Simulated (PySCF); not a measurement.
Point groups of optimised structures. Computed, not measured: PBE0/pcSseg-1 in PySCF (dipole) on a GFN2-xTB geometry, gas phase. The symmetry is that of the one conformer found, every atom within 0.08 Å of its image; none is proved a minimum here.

Problem. Point group, rotor type and polarity of `[CH2:1]=[CH:2][SiH2:3][Si@@:4]([CH3:5])([PH2:6])[CH:7]=[O:8]` with C1–C2–Si3–Si4 -103°, C2–Si3–Si4–C5 -86°, Si3–Si4–P6–H 41° and -52°, Si3–Si4–C7–O8 2°?

Solution. C1; asymmetric top; symmetry number 1; this conformer is chiral (no improper operation); dipole 2.63 D; A, B, C = 1243, 791.7, 643.5 MHz.

Problem. `[CH2:1]=[CH:2][CH2:3][P:4]([CH3:5])[CH2:6][O:7][CH3:8]` with C1–C2–C3–P4 -109°, C2–C3–P4–C5 -74°, C3–P4–C6–O7 49°, P4–C6–O7–C8 -177°: symmetry, top, dipole?

Solution. C1; near-prolate asymmetric top; symmetry number 1; this conformer is chiral (no improper operation); dipole 1.94 D.

Problem. `[cH:1]1[cH:2][cH:3][c:4]2[c:5]([cH:6]1)-[c:7]1[cH:8][cH:9][cH:10][cH:11][c:12]1-2`: symmetry, top, dipole?

Solution. D2h; asymmetric top; symmetry number 4; 8 operations, which sort the 20 atoms into 5 sets; dipole forbidden by symmetry (computed 0.01 D); A, B, C = 2834, 685.8, 552.2 MHz; heavy atoms equivalent by symmetry: C1/C2/C9/C10, C3/C6/C8/C11, C4/C5/C7/C12.

Problem. What symmetry has `[CH2:1]=[CH:2][CH2:3][CH2:4][Si@@H:5]([CH3:6])[CH:7]([CH3:8])[CH3:9]` with C1–C2–C3–C4 120°, C2–C3–C4–Si5 176°, C3–C4–Si5–C6 58°, C4–Si5–C7–C8 -178°?

Solution. C1; near-prolate asymmetric top; symmetry number 1; this conformer is chiral (no improper operation); dipole 0.51 D; A, B, C = 2569, 564.8, 489.1 MHz.

Problem. Point group, rotor type and polarity of `[CH2:1]=[CH:2][P@@H:3](=[O:4])[C@@H:5]([CH3:6])[CH2:7][CH3:8]` with C1–C2–P3–O4 -6°, C2–P3–C5–C6 64°, P3–C5–C7–C8 -63°?

Solution. C1; asymmetric top; symmetry number 1; this conformer is chiral (no improper operation); dipole 3.66 D.

Problem. `[CH3:1][C@@H:2]1[CH2:3][CH2:4][P@@H:5](=[O:6])[C@@H:7]1[CH3:8]` with C1–C2–C3–C4 -178°, C2–C3–C4–P5 35°, C3–C4–P5–O6 -134°, C4–P5–C7–C8 105°: symmetry, top, dipole?

Solution. C1; asymmetric top; symmetry number 1; this conformer is chiral (no improper operation); dipole 4.33 D; A, B, C = 2643, 1384, 1131 MHz.

Timing: 6 timed runs behind this (PBE0/pcSseg-1 NMR shielding; inputs of 19 to 27 atoms) took 41 s to 2.2 min of wall time each (median 90 s), on one thread of Arm Neoverse N1 or Arm Neoverse V1 (where recorded). Some hosts were shared with other jobs.
